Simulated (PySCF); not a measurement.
Unrelated species, one level of theory. Computed, not measured: TDDFT CAM-B3LYP/def2-SVPD, vertical, gas phase, core orbitals frozen in the response (PySCF). Geometries: PBE0-D3(BJ)/def2-SVP; one conformer of each isolated species. Triplets are in the Tamm–Dancoff approximation. Atoms past krypton carry core potentials; spin–orbit coupling is left out.

Problem. Rank by computed lowest singlet excitation energy, highest first.
A. `[PH3]->[Au]([Cl])([Cl])[Cl]`
B. `[O+]#[C-]->[Au][I]`
C. `C#CC1C=CC=C1`
D. `[SiH3][C@H]([GeH3])c1ccco1`
E. `c1ccc2c(C2)c1`

Solution. D (5.79 eV), E (5.28 eV), C (5.05 eV), B (4.24 eV), A (2.84 eV).

| SMILES | S1 (eV) | gap (eV) | LUMO (eV) | HOMO (eV) | first f ≥ 0.01 (nm) | α (au) | S1 mainly |
| --- | --- | --- | --- | --- | --- | --- | --- |
| [SiH3][C@H]([GeH3])c1ccco1 | 5.79 | 8.47 | 0.90 | -7.57 | 214 | 118.5 | H→L+1 (90%) |
| c1ccc2c(c1)C2 | 5.28 | 8.68 | 0.58 | -8.09 | 235 | 76.8 | H→L (73%) |
| C#CC1C=CC=C1 | 5.05 | 8.12 | 0.25 | -7.87 | 246 | 76.4 | H→L (98%) |
| [O+]#[C-]->[Au][I] | 4.24 | 6.86 | -1.47 | -8.33 | 253 | 84.6 | H-1/H→L/L+1 (≥96%) |
| [PH3]->[Au]([Cl])([Cl])[Cl] | 2.84 | 6.12 | -3.26 | -9.38 | 342 | 116.1 | H→L (94%) |

H and L stand for HOMO and LUMO. A slash joins orbitals within 0.01 eV of each other, whose weights are summed (≥ marks a lower bound).

- `[SiH3][C@H]([GeH3])c1ccco1`: Löwdin shares by element: HOMO carbon 74% or more (atoms not listed hold the other 26%); LUMO germanium 35%, hydrogen 15% or more, silicon 12% (atoms not listed hold the other 38%).
- `c1ccc2c(c1)C2`: Löwdin shares by element: HOMO carbon 70% or more (atoms not listed hold the other 30%); LUMO carbon 64% or more (atoms not listed hold the other 36%).
- `C#CC1C=CC=C1`: Löwdin shares by element: HOMO carbon 82% or more (atoms not listed hold the other 18%); LUMO carbon 73% or more (atoms not listed hold the other 27%).
- `[O+]#[C-]->[Au][I]`: for S1 the Löwdin share of gold is 8% in HOMO-1 and 25% in LUMO.
- `[PH3]->[Au]([Cl])([Cl])[Cl]`: for S1 the Löwdin share of gold is at most 4% in HOMO and 37% in LUMO.

Cost: 5 timed runs behind this (TDDFT CAM-B3LYP/def2-SVPD; inputs of 4 to 18 atoms) needed 17 s to 6.4 min of wall time each (median 51 s), on one thread of various AMD EPYC, Arm Neoverse and Intel Xeon processors (where recorded). Some hosts were shared with other jobs.
